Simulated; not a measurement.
Ideal-gas functions of C2H5BrSi (`C=C[SiH2]Br`) at 800 K and 1 bar, from a frequency run at PBE0-D4/def2-TZVP.

Molar mass 137.05 g/mol, point group C1 (symmetry number 1), electronic degeneracy 1, moments of inertia 48.575, 343.283, 369.766 u Å². Harmonic wavenumbers (cm⁻¹, unscaled): 74, 159, 264, 408, 509, 588, 694, 738, 845, 939, 1010, 1023, 1042, 1289, 1442, 1669, 2237, 2247, 3133, 3155, 3218.

Use S(trans) = R[1.5 ln M + 2.5 ln T − 1.1517]; rotational temperatures θ = 24.2544 K / I; S(rot) = R[ln(√π/σ · √(T³/θAθBθC)) + 1.5]; for each mode x = 1.438777 ν̃/T, S = R[x/(eˣ − 1) − ln(1 − e⁻ˣ)] and H = RT x/(eˣ − 1); 1 cm⁻¹ = 0.0119627 kJ/mol; R = 8.31446 J/(mol·K).

**Question.** By hand: the entropy, in J/(mol·K).

**Answer.** Translation 190.7. Rotation: θ = 0.4993, 0.0707, 0.0656 K, giving 125.8. Vibration, mode by mode: 25.09, 18.75, 14.59, 11.07, 9.33, 8.23, 6.99, 6.55, 5.59, 4.88, 4.41, 4.33, 4.21, 2.97, 2.39, 1.73, 0.76, 0.75, 0.20, 0.19, 0.17, in all 133.2. Electronic 0.0. Sum 449.7 J/(mol·K).

**Question.** By hand: H − E and G − E in kJ/mol, counted from the electronic energy.

**Answer.** Zero-point energy ½ × 26683 × 0.0119627 = 159.6; thermal vibration 53.8; translation, rotation and pV give 4 RT = 26.6. H − E = 240.0 kJ/mol, and G − E = 240.0 − 800 × 449.7/1000 = -119.8 kJ/mol.

Vibration gives 30 % of the entropy, 25.1 J/(mol·K) of it from the mode under 150 cm⁻¹: soft modes count most, and the harmonic formula is weakest for them. The sum counts one conformer and one mirror image; others add a mixing term.

Wall times of runs on this molecule (9 atoms): PBE0-D4/def2-TZVP relaxation, 18 s; PBE0-D4/def2-TZVP vibrational analysis, 88 s. They ran on 4 threads of Intel Xeon at 2.6 GHz. The hosts were shared with other jobs. The program was a development build.
